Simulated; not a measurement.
Computed with an electronic-structure code on PBE0-D4/def2-TZVP structures; ΔE is electronic, products minus reactants. CCSD(T)/CBS adds triple-zeta CCSD(T) − MP2 to the extrapolated MP2 energy (def2 sets, frozen cores). This one scheme is used for every species. Functionals use def2-TZVPP. Each species was taken in one conformer, which may not be the lowest.

`[CH3][Al-]1([Cl])[O]C=CC=[O+]1` + CH₄ → `[CH3][Al]([CH3])[Cl]` + `O=C/C=C\O`  (formal exchange of groups at the Al–O bond)

Is it downhill or uphill in electronic energy at CCSD(T)/CBS, and by how much? (An estimate is asked.)

The calculation gave: Uphill: ΔE = +268.6 kJ/mol.

What do these levels give: revPBE-D4, BLYP-D4, BHLYP-D4, B2PLYP, revPBE, BLYP, CCSD/def2-SVP, SCS-MP2/def2-TZVPP, CCSD(T)/def2-TZVPP, HF/def2-QZVPP, MP2/CBS(def2), CCSD/CBS(def2)? (An estimate is asked.)

The calculation gave: revPBE-D4 249.8, BLYP-D4 261.7, BHLYP-D4 290.8, B2PLYP 266.7, revPBE 232.4, BLYP 245.3, CCSD/def2-SVP 280.5, SCS-MP2/def2-TZVPP 271.5, CCSD(T)/def2-TZVPP 268.6, HF/def2-QZVPP 300.7, MP2/CBS(def2) 268.7, CCSD/CBS(def2) 272.6 kJ/mol.

Largest T1 diagnostic among the species: 0.018.

From BLYP to BHLYP (50 % exact exchange), in def2-TZVPP and without D4, ΔE moves by +34.2 kJ/mol. At CCSD(T), def2-SVP lies +9.4 kJ/mol from the extrapolated value and def2-TZVPP −0.0 kJ/mol.

Wall-clock times of runs on species here: PBE0-D4/def2-TZVP vibrational analysis (4 runs), 1.7 s to 3.2 min each. They ran on 2 threads of AMD EPYC 7R13 (where recorded), plus one NVIDIA H100 GPU for one of the runs. Some shared hosts and GPUs; development build.
